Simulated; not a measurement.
Values are calculated unless marked as measured or tabulated.
Coulomb parameter of the 6d shell of the hassium ion Hs+ in the model configuration [Rn] 5f14 6d4 7s2 7p1, as a second difference U = [E(n + 0.5) + E(n - 0.5) - 2 E(n)] / (0.5)^2 with all orbitals relaxed. "Bare": the charge of the atom changes with n. "Screened": the 7p shell takes up the change at fixed total charge, which measures U(6d,6d) + U(7p,7p) - 2 U(6d,7p). Code: a radial shooting solver on a logarithmic mesh with Libxc functionals. Model: scalar-relativistic Kohn-Sham, SCAN, spin-unpolarised, spherical densities, finite nucleus; meta-GGA in the generalised Kohn-Sham scheme; Fermi nuclear charge, rms radius 5.97 fm (estimated from 0.836 A^(1/3) + 0.57 fm).

start: configuration [Rn] 5f14 6d4 7s2 7p1; E - E(n) (eV) 0.000
bare +0.5: configuration [Rn] 5f14 6d4.5 7s2 7p1; E - E(n) (eV) -7.551
bare -0.5: configuration [Rn] 5f14 6d3.5 7s2 7p1; E - E(n) (eV) 10.024
screened +0.5: configuration [Rn] 5f14 6d4.5 7s2 7p0.5; E - E(n) (eV) -4.404
screened -0.5: configuration [Rn] 5f14 6d3.5 7s2 7p1.5; E - E(n) (eV) 4.825

U(bare) = 9.894 eV, U(screened by 7p) = 1.683 eV, against the Slater integral F0(6d,6d) = 13.072 eV with frozen orbitals.

Run times: 5 timed runs behind this took 0.13 to 0.14 s of wall time each (median 0.13 s), on one thread (processor not recorded).
